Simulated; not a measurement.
Reaction (substitution at a C–N bond): `C=CNC(=C)S` + `BNCO` → `BNCOC=C` + `C=C(N)S`

Gas-phase electronic energies from the program, PBE0-D4/def2-TZVP geometries. CCSD(T)/CBS is the MP2 limit (def2-TZVPP, def2-QZVPP) plus CCSD(T) − MP2 in def2-TZVPP, frozen cores. Functionals use def2-TZVPP. One conformer a species, not always the lowest.

```
     species  ωB97M-V energy (Eh)
`C=CNC(=C)S`           -609.51070
      `BNCO`           -196.56130
   `BNCOC=C`           -273.94221
   `C=C(N)S`           -532.12437
```

**Question.** Work out ΔE.

**Answer.** ΔE = (-273.94221) + (-532.12437) − (-609.51070) − (-196.56130) = 0.00542 Eh = +0.15 eV. CCSD(T)/CBS gives +0.17 eV.

Largest T1 diagnostic among the species: 0.013.

In def2-TZVPP, CCSD(T) changes the Hartree–Fock value by +0.08 eV (the triples alone add +0.01 eV) and MP2 changes it by +0.13 eV.

Wall times of runs on species here: PBE0-D4/def2-TZVP vibrational analysis (3 runs), 1.9 to 2.3 min each. They ran on 2 to 4 threads of Arm Neoverse V1 or Intel Xeon 6975P-C. Shared hosts; development build.
